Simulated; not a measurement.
Bond length: PBE against PBE0 for 16 species with C–Si bonds (Å; each level at its own relaxed geometries; where no basis is named, def2-TZVP; DFT functionals carry a dispersion term only where D3 is named).

```json
[
 {"species": "C2H6OSi2 (SMILES C1=C[SiH2][SiH2]O1), singlet", "quantity": "mean C–Si bond", "PBE": "1.865"},
 {"species": "CH8Si3 (SMILES C1[SiH2][SiH2][SiH2]1), singlet", "quantity": "mean C–Si bond", "PBE": "1.911"},
 {"species": "C2H12Si3 (SMILES C[Si@@H]([SiH3])C[SiH3]), singlet", "quantity": "mean C–Si bond", "PBE": "1.890"},
 {"species": "C3H8Si2, C1C[Si][SiH2]C1 (C1), singlet", "quantity": "mean C–Si bond", "PBE": "1.915"},
 {"species": "C2H8OSi2 (SMILES [SiH3][SiH]1COC1), singlet", "quantity": "mean C–Si bond", "PBE": "1.915"},
 {"species": "C2H8OSi (SMILES CC[SiH2]O), singlet", "quantity": "mean C–Si bond", "PBE": "1.874"},
 {"species": "Si(CH3)(OH)3, singlet", "quantity": "mean C–Si bond", "PBE": "1.860"},
 {"species": "[C3H11OSi]+ (SMILES C[Si](C)(C)[OH2+]), singlet", "quantity": "mean C–Si bond", "PBE": "1.851"},
 {"species": "C2H3FSi2, F[SiH2]C1=[Si]=C1 (Cs), singlet", "quantity": "mean C–Si bond", "PBE": "1.844"},
 {"species": "CH6Si3, C1[Si][SiH2][SiH2]1 (C1), singlet", "quantity": "mean C–Si bond", "PBE": "1.917"},
 {"species": "C2H10OSi2 (SMILES C[SiH2][Si@@H](C)O), singlet", "quantity": "mean C–Si bond", "PBE": "1.884"},
 {"species": "SiF3(CH3), singlet", "quantity": "mean C–Si bond", "PBE": "1.840"},
 {"species": "C3H8Si (SMILES C/C=C\\[SiH3]), singlet", "quantity": "mean C–Si bond", "PBE": "1.868"},
 {"species": "CH4Cl2Si (SMILES C[SiH](Cl)Cl), singlet", "quantity": "mean C–Si bond", "PBE": "1.860"},
 {"species": "C2H6F2Si (SMILES C[SiH2]C(F)F), singlet", "quantity": "mean C–Si bond", "PBE": "1.903"},
 {"species": "C2H9NSi2, CC[Si@H]1N[SiH2]1 (C1), singlet", "quantity": "mean C–Si bond", "PBE": "1.886"}
]
```

Question: Predict the sign and size of the difference between PBE and PBE0 for these rows.

Answer: Over these rows PBE lies above PBE0 in 16 and below it in 0. Mean signed difference +0.012 Å (median +0.012), mean absolute 0.012 Å. Range: +0.009 (C2H6OSi2 (SMILES C1=C[SiH2][SiH2]O1), singlet) to +0.016 (C2H3FSi2, F[SiH2]C1=[Si]=C1 (Cs), singlet); nearest: C2H6OSi2 (SMILES C1=C[SiH2][SiH2]O1), singlet; C3H8Si (SMILES C/C=C\[SiH3]), singlet.

```tsv
species	quantity	PBE	PBE0	PBE − PBE0
C2H6OSi2 (SMILES C1=C[SiH2][SiH2]O1), singlet	mean C–Si bond	1.865	1.856	+0.009
CH8Si3 (SMILES C1[SiH2][SiH2][SiH2]1), singlet	mean C–Si bond	1.911	1.899	+0.012
C2H12Si3 (SMILES C[Si@@H]([SiH3])C[SiH3]), singlet	mean C–Si bond	1.890	1.878	+0.012
C3H8Si2, C1C[Si][SiH2]C1 (C1), singlet	mean C–Si bond	1.915	1.901	+0.014
C2H8OSi2 (SMILES [SiH3][SiH]1COC1), singlet	mean C–Si bond	1.915	1.902	+0.013
C2H8OSi (SMILES CC[SiH2]O), singlet	mean C–Si bond	1.874	1.862	+0.012
Si(CH3)(OH)3, singlet	mean C–Si bond	1.860	1.848	+0.012
[C3H11OSi]+ (SMILES C[Si](C)(C)[OH2+]), singlet	mean C–Si bond	1.851	1.841	+0.011
C2H3FSi2, F[SiH2]C1=[Si]=C1 (Cs), singlet	mean C–Si bond	1.844	1.829	+0.016
CH6Si3, C1[Si][SiH2][SiH2]1 (C1), singlet	mean C–Si bond	1.917	1.903	+0.014
C2H10OSi2 (SMILES C[SiH2][Si@@H](C)O), singlet	mean C–Si bond	1.884	1.872	+0.012
SiF3(CH3), singlet	mean C–Si bond	1.840	1.828	+0.012
C3H8Si (SMILES C/C=C\[SiH3]), singlet	mean C–Si bond	1.868	1.859	+0.009
CH4Cl2Si (SMILES C[SiH](Cl)Cl), singlet	mean C–Si bond	1.860	1.848	+0.012
C2H6F2Si (SMILES C[SiH2]C(F)F), singlet	mean C–Si bond	1.903	1.892	+0.011
C2H9NSi2, CC[Si@H]1N[SiH2]1 (C1), singlet	mean C–Si bond	1.886	1.873	+0.013
```

PBE0 is itself an approximate functional, so these are differences between two approximations. How the rows were picked: each rests on the lowest structure that PBE0 found for a species, here main-group singlets alone whose bonds of this kind lie within 0.06 Å of each other, and only if it has the bonds drawn (isomer and cluster sets apart). 128 such values of this class stand on points that pass the checks (modes over 15 cm⁻¹, clear bonding, no singlet with degenerate open orbitals and, where defined, T1 under 0.022 for singlets or 0.03 for open shells and <S²> within 0.1 of the pure value); species with a large T1 in CCSD(T) are not taken. For 125 of them PBE reaches like points (same bonds, angles within 12°, torsions within 30°, angle sums at three-coordinate atoms within 8°) that pass too; the other 3 are left out, so the spread may be understated. These 16, one a species, are a random draw from those not tabulated elsewhere. Differences are taken before rounding.
